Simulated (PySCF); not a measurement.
C2H4Cl, doublet, geometry from GFN2-xTB.

PySCF was given this input:
```python
from pyscf import gto, scf, dft

mol = gto.Mole()
mol.atom = '''
    C     0.046773    0.704712   -0.204543
    C     1.515152    0.668228   -0.062843
    Cl   -0.860444   -0.685773    0.147169
    H    -0.450456    1.441492   -0.808442
    H     1.902369    1.683393    0.001158
    H     1.804676    0.114343    0.829105
    H     1.999405    0.181265   -0.919381
'''
mol.basis = 'sto-3g'
mol.charge = 0
mol.spin = 1
mol.verbose = 4
mol.build()

mf = dft.UKS(mol)
mf.xc = 'r2scan'
mf.kernel()
```

**Question.** Estimate the Mulliken (on the basis functions themselves) charges in atom order that R2SCAN/STO-3G (PySCF) returns for this input.

**Answer.** C1 -0.05, C2 -0.25, Cl3 -0.10, H4 0.10, H5 0.10, H6 0.10, H7 0.10

**Question.** What is the computed <S^2> (R2SCAN/STO-3G)?

**Answer.** 0.755

**Question.** What is the computed HOMO energy (R2SCAN/STO-3G)?

**Answer.** -2.98 eV

**Question.** What is the computed number of basis functions (R2SCAN/STO-3G)?

**Answer.** 23

**Question.** What nuclear repulsion energy does R2SCAN/STO-3G give?

**Answer.** 95.6931 Eh

These values belong to the state on which the SCF converged, which isn't shown to be the lowest.
